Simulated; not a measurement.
Reactions of C2H6BFS (`BCSCF`).

Program: an electronic-structure code. Geometries: PBE0-D4/def2-TZVP. ΔE: electronic, gas phase. CCSD(T)/CBS is the MP2 limit (def2-TZVPP, def2-QZVPP) plus CCSD(T) − MP2 in def2-TZVPP, frozen cores. This one scheme is used for every species. One conformer a species, not always the lowest. Close contacts that the SMILES don't draw, and that count in the energies: S···B 2.13 Å in `BC(C)=S`.

| reaction | CCSD/CBS(def2) (kJ/mol) | CCSD(T)/CBS(def2) (kJ/mol) |
| --- | --- | --- |
| `BCSCF` + SiH₄ → `BCSC[SiH3]` + H–F | -76 | -79 |
| `BCSCF` + NH₃ → `NCSCF` + BH₃ | 91 | 91 |
| `BCSCF` + H₂ → `CSCF` + BH₃ | -14 | -10 |
| `BCSCF` → `CBSCF` | -142 | -145 |
| `BCSCF` → `[CH]F` + `BCS` | 368 | 373 |
| `BCSCF` + `C[SiH2]N` → `C[SiH2]NCF` + `BCS` | 4 | 5 |
| `BCSCF` + `CC=S` → `BC(C)=S` + `CSCF` | -28 | -35 |

Largest T1 diagnostic: 0.019, for `BC(C)=S`.

Wall times of runs on species here: CCSD(T)/def2-TZVPP single point (16 runs), 0.1 s to 11 min each. They ran on 2 to 4 threads of various AMD EPYC and Arm Neoverse processors (where recorded). Some shared hosts; development build.
